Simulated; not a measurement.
Reactions of `FC(F)(F)C[O][Ti]([F])([F])[F]`.

Isolated molecules relaxed with PBE0-D4/def2-TZVP; ΔE leaves out vibrations. CCSD(T)/CBS adds triple-zeta CCSD(T) − MP2 to the extrapolated MP2 energy (def2 sets, frozen cores). This one scheme is used for every species. Functionals use def2-TZVPP. Elements past krypton have def2 core potentials. For I, In, Se, Sn, Ti outer-core shells are correlated without core-valence functions, which leaves a few kJ/mol of doubt a bond. Scalar relativity is left out up to krypton. Each species was taken in one conformer, which may not be the lowest. Close contacts that the SMILES don't draw, and that count in the energies: F···In 2.52 Å in `[F][In]([F])[O]CC(F)(F)F`.

| reaction | PBE0-D4 (kJ/mol) |
| --- | --- |
| `FC(F)(F)C[O][Ti]([F])([F])[F]` + `OBCl` → `FC(F)(F)COBCl` + `[OH][Ti]([F])([F])[F]` | 17 |
| `FC(F)(F)C[O][Ti]([F])([F])[F]` + HI → `[F][Ti]([F])([F])[I]` + `OCC(F)(F)F` | -7 |
| `FC(F)(F)C[O][Ti]([F])([F])[F]` + `[OH][In]([F])[F]` → `[F][In]([F])[O]CC(F)(F)F` + `[OH][Ti]([F])([F])[F]` | 1 |
| `FC(F)(F)C[O][Ti]([F])([F])[F]` + `C[O][SnH]([CH3])[SeH]` → `[F][Ti]([F])([F])[SeH]` + `C[O][SnH]([CH3])[O]CC(F)(F)F` | 92 |

(1) Give the CCSD(T)/CBS values in the same order. (Best estimate.)

Largest T1 diagnostic: 0.023, for `[OH][Ti]([F])([F])[F]`.

Results:

(1) Computed: 17, -2, -4, 88 kJ/mol.

Wall times of runs on species here: PBE0-D4/def2-TZVP vibrational analysis (9 runs), 3.6 s to 2.1 min each. They ran on 2 to 4 threads of various AMD EPYC and Arm Neoverse processors (where recorded), plus one NVIDIA H100 GPU for 2 of the runs. Some shared hosts and GPUs; development build.
